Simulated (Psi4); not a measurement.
hydrogen fluoride (hydrogen fluoride), singlet, at a GFN2-xTB geometry.

The Psi4 input:
```
memory 2 GB

molecule mol {
0 1
F    -0.000000   -0.000000   -0.093252
H     0.000000    0.000000    0.839265
}

set {
  basis aug-cc-pvdz
  reference rks
  scf_type pk
  puream true
  d_convergence 1e-8
  dft_radial_points 99
  dft_spherical_points 590
}

energy('r2scan')
print_variables()
```

**Question.** What does this run give for the total energy, nuclear repulsion energy?

**Answer.** 
```yaml
total_energy: -100.414552 Ha
nuclear_repulsion_energy: 5.1072 Eh
```
